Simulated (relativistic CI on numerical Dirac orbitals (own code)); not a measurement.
# Slater and spin-orbit integrals, Rg62+

Method of calculation: Dirac-Coulomb-Breit CI, separate exchange-only KLI orbitals for each configuration, model QED (radiative potential, 1s self-energy scaled to tabulated hydrogen-like ionisation energies up to Z = 110 and extrapolated), unscaled Slater integrals (own radial code, finite nucleus).

Slater integrals F^k, G^k are unscaled and averaged over j, outside the closed core [Ar] 3d10; ζ comes from projecting the Hamiltonian with its Breit term on Σ l·s of the shell.

- 4s²4p⁶4d¹⁰4f³: F^2(4f,4f) = 472720, F^4(4f,4f) = 311030, F^6(4f,4f) = 228440, ζ(4f) = 98799 cm⁻¹; <r>(4f) = 0.2267, <r^2>(4f) = 0.05812 (bohr units).
- 4s²4p⁶4d⁹4f⁴: ζ(4d) = 444370, F^2(4f,4f) = 472140, F^4(4f,4f) = 310630, F^6(4f,4f) = 228140, F^2(4d,4f) = 406820, F^4(4d,4f) = 263280, G^1(4d,4f) = 395820, G^3(4d,4f) = 278850, G^5(4d,4f) = 206680, ζ(4f) = 98280 cm⁻¹; <r>(4d) = 0.2469, <r^2>(4d) = 0.06996, <r>(4f) = 0.2269, <r^2>(4f) = 0.05824 (bohr units).
- 4s²4p⁶4d¹⁰4f²5s: F^2(4f,4f) = 474990, F^4(4f,4f) = 312610, F^6(4f,4f) = 229630, ζ(4f) = 99936, G^3(4f,5s) = 64562 cm⁻¹; <r>(4f) = 0.2258, <r^2>(4f) = 0.05763, <r>(5s) = 0.3924, <r^2>(5s) = 0.1725 (bohr units).

Averages of the first 10 configurations, taken without configuration mixing, which lowers the lowest level and can move excited configurations by several eV; other configurations of the list can lie among them:

| Configuration | Parity | States | Average energy above the lowest level (eV) |
| --- | --- | --- | --- |
| 4s²4p⁶4d¹⁰4f³ | odd | 364 | 85.4 |
| 4s²4p⁶4d⁹4f⁴ | even | 10010 | 577.9 |
| 4s²4p⁶4d¹⁰4f²5s | even | 182 | 799.5 |
| 4s²4p⁵4d¹⁰4f⁴ | odd | 6006 | 1289.3 |
| 4s²4p⁶4d¹⁰4f²5p | odd | 546 | 1131.2 |
| 4s²4p⁶4d¹⁰4f5s² | odd | 14 | 1533.5 |
| 4s4p⁶4d¹⁰4f⁴ | even | 2002 | 2061.6 |
| 4s²4p⁶4d⁹4f³5s | odd | 7280 | 1286.5 |
| 4s²4p⁶4d¹⁰4f5s5p | even | 168 | 1860.3 |
| 4s²4p⁶4d¹⁰4f²5d | even | 910 | 1442.1 |

Cost: the run behind this took 3.2 s of wall time on one thread (processor not recorded).
